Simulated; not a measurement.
Reactions of `BC(F)C(O)F`.

Calculated with an electronic-structure code (gas phase, PBE0-D4/def2-TZVP geometries, no zero-point term in ΔE). CCSD(T)/CBS is the MP2 limit (def2-TZVPP, def2-QZVPP) plus CCSD(T) − MP2 in def2-TZVPP, frozen cores. This one scheme is used for every species. For Ga outer-core shells are correlated without core-valence functions, which leaves a few kJ/mol of doubt a bond. Scalar relativity is left out up to krypton. One conformer a species, not always the lowest. Close contacts that the SMILES don't draw, and that count in the energies: H···Al 2.02 Å in `B[NH][Al]([F])[SH]`; Cl···B 2.15 Å in `BC(F)Cl`.

(1) Order these by ΔE at CCSD(T)/CBS, lowest first. (Estimate.)
A. `B[C@@H](F)[C@H](O)F` + `C=C(O)[SiH3]` → `BOC(=C)[SiH3]` + `OC(F)CF`
B. `B[C@@H](F)[C@H](O)F` + HCl → `BC(F)Cl` + `OCF`
C. `B[C@@H](F)[C@H](O)F` + `[SiH3][GaH][SH]` → `B[S][GaH][SiH3]` + `OC(F)CF`
D. `B[C@@H](F)[C@H](O)F` + `BS` → `BSB` + `OC(F)CF`
E. `B[C@@H](F)[C@H](O)F` + `BC(C)F` → `BC(B)(C)F` + `OC(F)CF`
F. `B[C@@H](F)[C@H](O)F` + `[NH2][Al]([F])[SH]` → `B[NH][Al]([F])[SH]` + `OC(F)CF`

Largest T1 diagnostic: 0.015, for `BS`.

Results:

(1) A (-36.0 kcal/mol), F (-31.4 kcal/mol), C (-21.9 kcal/mol), D (-18.1 kcal/mol), E (-2.4 kcal/mol), B (+6.3 kcal/mol).

Wall-clock times of runs on species here: PBE0-D4/def2-TZVP vibrational analysis (12 runs), 1.5 s to 2.4 min each. They ran on 2 to 4 threads of various AMD EPYC, Arm Neoverse and Intel Xeon processors (where recorded), plus one NVIDIA H100 GPU for one of the runs. Some shared hosts and GPUs; development build.
